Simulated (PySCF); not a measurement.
## Mt(102+) (meitnerium, charge +102) across methods

[He] 2s2 2p3, high-spin 4S determinant. Calculation: PySCF 2.14, in an even-tempered Gaussian basis (17 s from 110 bohr⁻², ratio 2.2; 14 p from 140 bohr⁻², ratio 2.2; 5 d from 500 bohr⁻², ratio 2.4; 5 f from 760 bohr⁻², ratio 2.4; 4 g from 1100 bohr⁻², ratio 2.4); scalar relativity by spin-free X2C-1e.

```csv
method,E (hartree),mean ε 2s α (eV),mean ε 2s β (eV),mean ε 2p α (eV),Σ⟨r²⟩ (bohr²),⟨S²⟩
TPSS,-22912.35,-48574.0,-48400.0,-40694.4,0.01051,3.750
PBE,-22913.57,-48557.3,-48393.1,-40685.9,0.01052,3.750
UHF,-22905.28527,-48945.1,-48610.6,-40973.0,0.01051,3.750
revPBE,-22915.64,-48560.5,-48395.8,-40686.0,0.01052,3.750
r2SCAN,-22910.83,-48615.5,-48405.7,-40721.0,0.01051,3.750
LDA,-22890.61,-48514.2,-48350.3,-40673.5,0.01052,3.750
PBE0,-22911.54,-48654.5,-48448.0,-40758.0,0.01051,3.750
```

Spin-orbit coupling, which splits the p, d and f shells strongly at this Z, is absent. Spin-orbit coupling is strong in this species (close to jj coupling), so the high-spin LS determinant is a model state, not a physical level.
